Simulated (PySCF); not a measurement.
**ZnBr2(NMe3)2 in a uniform electric field**

ZnBr2(NMe3)2, C6H18Br2N2Zn (singlet state).
Cartesian coordinates in Å at the PBE0-D3(BJ)/def2-SVP level; atoms count from 1:
```
atom  x, y, z in Å
Zn1    0.808    0.026    0.818
Br2   -0.011    0.056    3.035
Br3    3.030    0.012    0.021
N4     0.006    1.818   -0.029
C5    -1.426    1.938    0.239
C6     0.743    2.865    0.689
C7     0.289    1.894   -1.460
H8    -1.806    2.930   -0.066
H9    -1.608    1.786    1.313
H10   -1.976    1.169   -0.321
H11    0.550    2.771    1.766
H12    1.820    2.736    0.512
H13    0.431    3.869    0.344
H14    1.359    1.706   -1.629
H15   -0.289    1.129   -1.997
H16    0.017    2.885   -1.868
N17   -0.005   -1.794    0.042
C18    0.296   -1.947   -1.380
C19    0.708   -2.813    0.822
C20   -1.441   -1.881    0.296
H21    0.016   -2.954   -1.740
H22    1.371   -1.781   -1.543
H23   -0.264   -1.202   -1.963
H24    1.789   -2.706    0.653
H25    0.503   -2.660    1.890
H26    0.387   -3.829    0.525
H27   -1.635   -1.675    1.358
H28   -1.974   -1.133   -0.309
H29   -1.833   -2.882    0.033
```

Level: CAM-B3LYP/def2-SVPD (PySCF); nuclei fixed, core orbitals frozen in the response. Permanent dipole (-5.039, -0.065, -5.085) D (1 au = 2.5417 D). Static polarisability (au):

```
x   155.99  -0.03  -5.44
y    -0.03 162.22  -0.17
z    -5.44  -0.17 155.90
```

Only the terms in μ and α are kept: μ(F) = μ + αF and ΔE = −μ·F − ½ F·αF.

**Question.** Apply 0.01 au along ±x, ±y and ±z in turn. Tabulate induced and total dipoles and both energy terms.

**Answer.** 
| field along | induced x (D) | induced y (D) | induced z (D) | total size (D) | −μ·F (kJ/mol) | −½F·αF (kJ/mol) |
| --- | --- | --- | --- | --- | --- | --- |
| +x | 3.965 | -0.001 | -0.138 | 5.333 | +52.050 | -20.478 |
| −x | -3.965 | 0.001 | 0.138 | 10.273 | -52.050 | -20.478 |
| +y | -0.001 | 4.123 | -0.004 | 8.232 | +0.671 | -21.295 |
| −y | 0.001 | -4.123 | 0.004 | 8.291 | -0.671 | -21.295 |
| +z | -0.138 | -0.004 | 3.963 | 5.298 | +52.526 | -20.466 |
| −z | 0.138 | 0.004 | -3.963 | 10.290 | -52.526 | -20.466 |

**Question.** For the field (0.0060, -0.0040, 0.0000) au, what is the induced dipole, and what angle does it make with the field?

**Answer.** αF = (2.379, -1.650, -0.081) D, at 1.9° to the field. The polarisability along this direction, F·αF/F², is 157.93 au, against a mean of 158.04 au.

**Question.** At what field along the permanent dipole would the induced dipole along it equal the permanent one, in this linear picture?

**Answer.** The polarisability along the dipole is 150.50 au, so F = 2.8166 au / 150.50 au = 0.0187 au = 0.96 V/Å; higher-order terms are ignored.

**Question.** What field makes μF equal to kT at 200 K?

**Answer.** kT = 0.6334 × 10⁻³ Eh, so F = 0.000225 au = 1.16 MV/cm.

**Question.** A unit point charge sits 6 Å away. Estimate the induction energy −αe²/2R⁴ with the mean polarisability, treating the molecule as a point.

**Answer.** R = 11.34 bohr, so the energy is −158.0/(2 × 11.34⁴) Eh = -12.6 kJ/mol. The charge–dipole term at its most favourable orientation, −μe/R², is -57.5 kJ/mol.

Geometry: PBE0-D3(BJ)/def2-SVP; no solvent, vibrations or thermal averaging. The calculation is non-relativistic, for bromine too.

The run behind these numbers computed excited states as well. Hardware: 2 threads, Intel Xeon Platinum 8259CL at 2.50 GHz (x86_64), shared host with 96 logical CPUs at a one-minute load of 54. Cost: 7.4 min wall, 15 min CPU (with the writing of density and orbital grids), 4.3 GiB resident at most.
